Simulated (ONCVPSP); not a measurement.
plutonium (Pu), ONCV: configuration errors across variants

Pu (Z = 94), optimised norm-conserving Vanderbilt (ONCV), made with ONCVPSP 4.0.1 (PBEsol, scalar-relativistic). Core [Xe] 4f14 5d10, reference 5f6 6s2 6p6 7s1.75 7p0.25. Waves: 6s+7s: rc 2.00 bohr, ncon 4, nbas 8, qcut 5.6 1/bohr, 2 projectors; 6p+7p: rc 3.35 bohr, ncon 4, nbas 8, qcut 4.7 1/bohr, 2 projectors; d scattering state at 0.16 Ha: rc 2.55 bohr, ncon 4, nbas 7, qcut 4.5 1/bohr, 2 projectors, debl 0.5 Ha; 5f: rc 1.20 bohr, ncon 4, nbas 8, qcut 10.6 1/bohr, 3 projectors, debl 0.5 Ha. Local part: polynomial inside 1.15 bohr (lpopt 5, dvloc0 0 Ha). Core correction: none.

In the d channel the program set the typed energies aside and used 0.050, 0.550 Ha.

All-electron excitation energies from the reference (eV): (1) 5f6 6s2 6p6 7s2 7p0 -0.742; (2) 5f6 6s2 6p6 7s1 7p0 5.614; (3) 5f6 6s2 6p6 7s0 7p0 17.264; (4) 5f6 6s2 6p6 7s1 7p1 2.302.

4 further variants failed, have other tests or another functional or relativity, and are left out.

A true bound ghost makes a file unfit for plane-wave use even where its test errors are small: the radial tests pick states by their node count and pass the ghost by.

Errors AE − PS in meV (a dash: test not solved or not reliable):

```tsv
change	(1)	(2)	(3)	(4)	bound ghosts	GHOST(+) flags above zero
base	+0.3	-4.1	-12	-1.9	s, p, f	d
s: qcut 5.4; p: qcut 4.6; d: qcut 4.4; f: qcut 10.3	+0.3	-4.1	-12	-1.8	s, p, f	d
p: nproj 4	+0.3	-4.1	-12	-1.8	s, f	p, d
local potential polynomial inside 1.15 bohr (lpopt 5, dvloc0 1.5 Ha)	+0.3	-4.3	-14	-2.0	s, p, f	d
p: ncon 3, nbas 7	+0.3	-4.1	-13	-1.9	s, p, f	d
p: qcut 2.9	+0.3	-4.5	-21	-2.0	s, p, f	d
d: rc 2.4	+0.3	-4.1	-12	-1.9	s, p, f	d
all radii scaled by about 0.96 (s 1.92, p 3.22, d 2.44, f 1.14 bohr); local potential polynomial inside 1.10 bohr (lpopt 5, dvloc0 0 Ha)	+0.3	-4.1	-12	-1.9	s, p, f	d
```

(1) Give the same row for: s: nbas 7.

## Answers

(1) +0.3, -4.2, -12, -1.9; bound ghosts: s, p, f; GHOST(+) flags above zero: d.

Time and hardware: 9 timed runs behind this took 7.2 to 8.3 s of wall time each (median 7.4 s), on one thread (processor not recorded).
